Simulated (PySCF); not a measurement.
Static response to an electric field

C7H6F2.
Numbering: `[CH2:1]=[C:2]1[CH:3]=[C:4]([CH:5]([F:6])[F:7])[C:8]1=[CH2:9]` (hydrogens: H10, H11 on C1; H12 on C3; H13 on C5; H14, H15 on C9)

Geometry (GFN2-xTB, Å), atoms numbered from 1 in this order:
```
atom  x, y, z in Å
C1    -2.310   -1.244    0.105
C2    -1.072   -0.785    0.053
C3     0.279   -1.367   -0.024
C4     0.870   -0.149   -0.025
C5     2.274    0.337   -0.073
F6     2.495    1.108   -1.173
F7     3.154   -0.691   -0.144
C8    -0.423    0.564    0.045
C9    -0.816    1.823    0.069
H10   -2.520   -2.300    0.096
H11   -3.153   -0.578    0.156
H12    0.647   -2.374   -0.062
H13    2.539    0.947    0.809
H14   -1.859    2.082    0.111
H15   -0.110    2.636    0.037
```

Level: PBE0/def2-SVPD (PySCF), static field, nuclei fixed, core orbitals frozen in the response. The polarisability tensor in these axes (au):

```
x   108.38   7.82  -3.11
y     7.82 101.72  -0.28
z    -3.11  -0.28  54.09
```

Task: Diagonalise the tensor; give its mean and Δα, where Δα² is half the sum of the squared differences of the eigenvalues.

Result: Principal values 53.91, 96.61 and 113.67 au; mean 88.06 au = 13.05 Å³ = 14.52 × 10⁻⁴⁰ C²·m²/J; Δα = 53.32 au (61 % of the mean).

Task: What is the dipole moment, and where does it point?

Result: (-1.53, -0.17, 1.35) D, 2.05 D in size, pointing from the negative to the positive side. Measured along this direction, the outermost atoms are F6 at the negative end and H11 at the positive end.

Task: In TDDFT the mean static polarisability is Σ f/ω² over all singlet excitations (ω in hartree). How much of it do the 8 lowest give? Their energies (eV) and oscillator strengths: 4.87, 0.0601; 4.94, 0.0459; 6.19, 0.5242; 6.41, 0.5093; 6.59, 0.0012; 6.80, 0.0116; 6.89, 0.0005; 7.14, 0.0024.

Result: They add up to 22.84 au, 25.9 % of the 88.06 au; the largest single term is 10.14 au, from the state at 6.19 eV. Terms in order: 1.88, 1.39, 10.14, 9.17, 0.02, 0.19, 0.01, 0.03 au. Higher excitations give the rest. The strengths listed sum to 1.155.

Task: Refractivity n − 1 of an ideal gas of it at 500 K and 1 atm, from the electronic α?

Result: N = p/kT = 1.4678 × 10¹⁹ cm⁻³, so n − 1 = 2π × N × 13.05 × 10⁻²⁴ cm³ = 1203 × 10⁻⁶ at long wavelengths.

Task: What molar refraction does this α imply?

Result: Lorentz–Lorenz: R = (4π/3)N_A α = 2.5225 cm³/(mol·Å³) × 13.05 Å³ = 32.9 cm³/mol, in the limit of long wavelengths.

Task: Directions of the eigenvectors, and the extent of the frame along each?

Result: Largest value along (0.84, 0.55, -0.05), where the nuclei span 6.12 Å; middle along (-0.55, 0.84, 0.03), 5.10 Å; least along (0.06, 0.00, 1.00), 1.98 Å. The response follows the extents in order.

Task: Give the eigenvalues of the traceless quadrupole moment Θ = ½Σq(3rr − r²1), origin at the centre of nuclear charge.

Result: -7.91, -0.10, 8.01 D·Å. The values depend on the origin, since the dipole doesn't vanish. The electronic extent ⟨r²⟩ about the same centre is 1280 bohr², a root-mean-square distance of 2.33 Å for the 66 electrons.

The structure is a single GFN2-xTB conformer in the gas phase; no vibrational or solvent corrections.

The TDDFT PBE0/def2-SVPD run behind this (15 atoms in its input) took 55 s on one thread of Intel Xeon Platinum 8488C, with a peak memory of 0.95 GiB. The host was shared, so the time is rough.
